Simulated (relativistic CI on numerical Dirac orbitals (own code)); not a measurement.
Electric-dipole lines of Db48+

Calculated at this level of theory: Dirac-Coulomb-Breit CI, separate exchange-only KLI orbitals for each configuration, model QED, unscaled Slater integrals (own radial code, finite nucleus).

Configurations in the expansion (outside the closed core [Ar] 3d10): 4s2.4p6.4d10.4f11, 4s2.4p6.4d9.4f12, 4s2.4p6.4d10.4f10.5s, 4s2.4p6.4d8.4f13, 4s2.4p6.4d10.4f9.5s2, 4s2.4p5.4d10.4f12, 4s2.4p6.4d10.4f10.5p, 4s2.4p6.4d10.4f9.5s.5p, 4s2.4p6.4d9.4f11.5s, 4s2.4p6.4d10.4f10.5d, 4s2.4p4.4d10.4f13, 4s2.4p6.4d10.4f9.5p2, 4s2.4p6.4d9.4f10.5s2, 4s.4p6.4d10.4f12, 4s2.4p5.4d9.4f13, 4s2.4p6.4d10.4f10.6s, 4p6.4d10.4f13, 4s.4p6.4d9.4f13, 4s.4p5.4d10.4f13, 4s.4p6.4d10.4f11.5s, 4p6.4d10.4f12.5s, 4p6.4d10.4f12.5p. Levels of other configurations are missing.

```
λ vac (nm)                            Lower                           Upper   A (s⁻¹)  log gf  S velocity/length
    2.6059   4s2.4p6.4d10.4f11 4I°_15/2 [1]  4s2.4p6.4d9.4f12 4H_13/2 [210]  6.48e+12    0.97               0.87
    2.6133   4s2.4p6.4d10.4f11 2H°_11/2 [3]   4s2.4p6.4d9.4f12 2G_9/2 [228]  5.02e+12    0.71               0.90
    2.6166   4s2.4p6.4d10.4f11 4I°_13/2 [7]  4s2.4p6.4d9.4f12 2I_13/2 [274]  9.02e+11    0.11               0.98
    2.6328    4s2.4p6.4d10.4f11 2H°_9/2 [8]   4s2.4p6.4d9.4f12 2G_7/2 [281]  2.47e+12    0.31               0.89
    2.6429   4s2.4p6.4d10.4f11 4G°_11/2 [9]   4s2.4p6.4d9.4f12 4F_9/2 [278]  3.72e+12    0.59               0.90
    2.6435   4s2.4p6.4d10.4f11 4I°_13/2 [7]  4s2.4p6.4d9.4f12 4H_11/2 [264]  3.49e+12    0.64               0.88
    2.6455    4s2.4p6.4d10.4f11 2F°_7/2 [6]   4s2.4p6.4d9.4f12 2D_5/2 [249]  4.36e+12    0.44               0.95
    2.6455    4s2.4p6.4d10.4f11 2G°_9/2 [2]   4s2.4p6.4d9.4f12 2F_7/2 [206]  4.34e+12    0.56               0.90
    2.6522   4s2.4p6.4d10.4f11 4F°_7/2 [10]   4s2.4p6.4d9.4f12 4F_5/2 [276]  2.58e+12    0.21               0.93
    2.6563   4s2.4p6.4d10.4f11 4D°_7/2 [20]   4s2.4p6.4d9.4f12 4P_5/2 [302]  4.81e+12    0.48               0.96
    2.6607    4s2.4p6.4d10.4f11 2D°_5/2 [5]   4s2.4p6.4d9.4f12 2P_3/2 [225]  3.32e+12    0.15               0.97
    2.6613  4s2.4p6.4d10.4f11 2K°_15/2 [12]  4s2.4p6.4d9.4f12 2I_13/2 [274]  3.25e+12    0.68               0.85
    2.6717  4s2.4p6.4d10.4f11 2I°_13/2 [16]  4s2.4p6.4d9.4f12 2I_11/2 [287]  1.96e+12    0.40               0.86
    2.6842    4s2.4p6.4d10.4f11 2G°_9/2 [2]   4s2.4p6.4d9.4f12 2G_9/2 [190]  3.47e+12    0.57               1.00
    2.6926    4s2.4p6.4d10.4f11 2F°_7/2 [6]   4s2.4p6.4d9.4f12 2F_7/2 [220]  2.46e+12    0.33               1.01
    2.6939  4s2.4p6.4d10.4f11 2L°_17/2 [18]  4s2.4p6.4d9.4f12 2K_15/2 [280]  2.54e+12    0.65               0.83
    2.7086    4s2.4p6.4d10.4f11 2P°_3/2 [4]   4s2.4p6.4d9.4f12 2P_3/2 [188]  2.40e+12    0.02               0.99
    2.7246   4s2.4p6.4d10.4f11 2H°_11/2 [3]  4s2.4p6.4d9.4f12 2H_11/2 [177]  2.87e+12    0.58               0.99
    2.7325   4s2.4p6.4d10.4f11 4I°_15/2 [1]  4s2.4p6.4d9.4f12 4I_15/2 [140]  2.40e+12    0.63               0.98
    2.7545  4s2.4p6.4d10.4f11 2I°_13/2 [16]  4s2.4p6.4d9.4f12 2I_13/2 [254]  1.83e+12    0.46               0.96
```

Terms are leading LS components. Brackets give the number of a level in order of energy, since labels repeat. The list gives strong lines, with weight on those to low levels, among the lowest 400 of 9886 levels, so that lines to higher ones, which can be the strongest, are missing. Levels whose partners in the same complex of configurations lie outside the list can be far off, and so can their lines. Rates are taken at the computed energies, electric ones in the length gauge. A velocity-to-length ratio far from 1 marks an uncertain rate.

At this charge energies of transitions that change n are usually good to better than 1 %, and those within a shell (Δn = 0) to a few per cent.

LS names give the leading component of a level, which can be under half, so a name can repeat, a term be missing and a line seem to break the LS rules.

The calculation behind this needed 22 s on one thread (processor not recorded).
